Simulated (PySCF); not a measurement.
C4H10N, SMILES CC[N]CC, multiplicity 2.

Coordinates come from a TPSSh-D3(BJ)/def2-SVP optimisation. The isomer is the one that the SMILES or the coordinates give; other isomers of the formula were not compared. One conformer was computed; it need not be the lowest.

Method: PySCF with B3LYP/def2-TZVP.

Computed frontier levels, dipole moment and polarisability:
```json
{
  "α spin, highest occupied and lowest empty level": "-6.79 and 0.91 eV",
  "β spin, highest occupied and lowest empty level": "-6.94 and -2.43 eV",
  "dipole_moment": "1.54 D",
  "quadrupole, principal values (traceless, Buckingham form, about the centre of nuclear charge)": "-2.20, 0.64, 1.55 D·Å",
  "mean_static_polarisability": "60.7 bohr³ (8.99 Å³)",
  "polarisability_principal_values": "51.8, 56.2, 74.1 bohr³",
  "⟨S²⟩": "0.754 (pure state 0.75)"
}
```
